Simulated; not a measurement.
Diatomic AsC, multiplicity 2 (lowest of 2S+1 = 2, 4 at CCSD(T)/def2-TZVPP on PBE0 minima; our sources give no spin for the ground state, which may be another). No spin–orbit coupling. As is treated without relativity. The T1 diagnostic near the minimum is 0.076, so single-reference values are doubtful.

The constants come from a fifth-degree fit in 1/R (seven points, main isotopes). Runs in def2 and cc sets follow the lowest solution found near the PBE0 minimum.

Programs: an electronic-structure code.

Energies at PBE/def2-TZVPP:

```tsv
R (Å)	E (hartree)
1.549243	-2273.43326734
1.590889	-2273.44275149
1.629204	-2273.44780942
1.672516	-2273.45007252
1.715828	-2273.44937533
1.765804	-2273.44569410
1.824108	-2273.43848658
```

Task: With a reduced mass of 10.3433 u, find the minimum, the force constant and the constants.

Result: A fifth-degree polynomial in 1/R puts the minimum at r_e = 1.6826 Å with force constant 650 N/m. Then ω_e = (1/2πc)√(k/μ) = 1033 cm⁻¹ and B_e = h/(8π²cμr_e²) = 0.5757 cm⁻¹; the cubic and quartic terms give α_e = 0.0038 and ω_e x_e = 5.1 cm⁻¹.
